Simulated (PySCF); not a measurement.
**A survey of ¹⁷O NMR shifts**

- coordinates at the GFN2-xTB level
- GIAO PBE0/pcSseg-1 shieldings
- run in PySCF 2.14.0 with density-fitted response routines
- averaged over atoms made equivalent by symmetry, fast rotation or ring inversion, a single conformation, no solvent model, no relativistic terms

Shieldings were converted by a linear fit to measured shifts: ¹⁷O (scatter 10.7 ppm rms, 12.2 ppm with the 3 outliers that the fit left out vs liquid water, solution or neat liquid). Occasional misses reach two or three times the rms, and more in compound classes unlike the fitted ones.

Question: Give the ¹⁷O shifts of `O=C[SiH2]CC(=O)C(F)(F)F`, `CC(=O)O[C@@]([SiH3])(C#N)C=O`, `O=C1N[Si@H](O)N[SiH2]N[SiH2]1`, `C=N[Si@](O)(NC)N(C)C`, `CN(C)C(=O)C[SiH](N)N`, `CC(=O)c1nocc1O[SiH3]`, `COC(=O)[C@@]([SiH3])(C#N)C=O`, `O=C=C(Cl)[SiH2]C(Cl)(Cl)Cl`.

Answer: 
```json
{"compound": "[O:1]=[CH:2][SiH2:3][CH2:4][C:5](=[O:6])[C:7]([F:8])([F:9])[F:10]", "environment": "O1: carbonyl oxygen", "δ (ppm)": "852.7"}
{"compound": "[O:1]=[CH:2][SiH2:3][CH2:4][C:5](=[O:6])[C:7]([F:8])([F:9])[F:10]", "environment": "O6: ketone oxygen", "δ (ppm)": "549.4"}
{"compound": "[CH3:1][C:2](=[O:3])[O:4][C@@:5]([SiH3:6])([C:7]#[N:8])[CH:9]=[O:10]", "environment": "O10: aldehyde oxygen", "δ (ppm)": "549.1"}
{"compound": "[CH3:1][C:2](=[O:3])[O:4][C@@:5]([SiH3:6])([C:7]#[N:8])[CH:9]=[O:10]", "environment": "O3: ester carbonyl oxygen", "δ (ppm)": "336.8"}
{"compound": "[CH3:1][C:2](=[O:3])[O:4][C@@:5]([SiH3:6])([C:7]#[N:8])[CH:9]=[O:10]", "environment": "O4: ester alkoxy oxygen", "δ (ppm)": "156.3"}
{"compound": "[O:1]=[C:2]1[NH:3][Si@H:4]([OH:5])[NH:6][SiH2:7][NH:8][SiH2:9]1", "environment": "O1: amide-type carbonyl oxygen", "δ (ppm)": "472.3"}
{"compound": "[O:1]=[C:2]1[NH:3][Si@H:4]([OH:5])[NH:6][SiH2:7][NH:8][SiH2:9]1", "environment": "O5: oxygen bonded to Si, H", "δ (ppm)": "3.3"}
{"compound": "C=N[Si@](O)(NC)N(C)C", "environment": "oxygen bonded to Si, H", "δ (ppm)": "-12.8"}
{"compound": "CN(C)C(=O)C[SiH](N)N", "environment": "amide-type carbonyl oxygen", "δ (ppm)": "341.2"}
{"compound": "[CH3:1][C:2](=[O:3])[c:4]1[n:5][o:6][cH:7][c:8]1[O:9][SiH3:10]", "environment": "O3: ketone oxygen", "δ (ppm)": "582.5"}
{"compound": "[CH3:1][C:2](=[O:3])[c:4]1[n:5][o:6][cH:7][c:8]1[O:9][SiH3:10]", "environment": "O6: aromatic ring oxygen", "δ (ppm)": "297.3"}
{"compound": "[CH3:1][C:2](=[O:3])[c:4]1[n:5][o:6][cH:7][c:8]1[O:9][SiH3:10]", "environment": "O9: oxygen bonded to C, Si", "δ (ppm)": "11.3"}
{"compound": "[CH3:1][O:2][C:3](=[O:4])[C@@:5]([SiH3:6])([C:7]#[N:8])[CH:9]=[O:10]", "environment": "O10: aldehyde oxygen", "δ (ppm)": "597.2"}
{"compound": "[CH3:1][O:2][C:3](=[O:4])[C@@:5]([SiH3:6])([C:7]#[N:8])[CH:9]=[O:10]", "environment": "O4: ester carbonyl oxygen", "δ (ppm)": "353.0"}
{"compound": "[CH3:1][O:2][C:3](=[O:4])[C@@:5]([SiH3:6])([C:7]#[N:8])[CH:9]=[O:10]", "environment": "O2: ester alkoxy oxygen", "δ (ppm)": "141.5"}
{"compound": "O=C=C(Cl)[SiH2]C(Cl)(Cl)Cl", "environment": "carbonyl oxygen", "δ (ppm)": "325.6"}
```

In solution the two oxygens of a carboxylic acid give one averaged line by proton exchange, and hydrogen bonding shields acid and N–H amide carbonyl oxygens by tens of ppm; neither is in these numbers.

Run times: 8 timed runs behind this (PBE0/pcSseg-1 NMR shielding; inputs of 11 to 22 atoms) took 47 s to 1.8 min of wall time each (median 72 s), on one thread of various Arm Neoverse processors. The hosts were shared, so the times are rough.
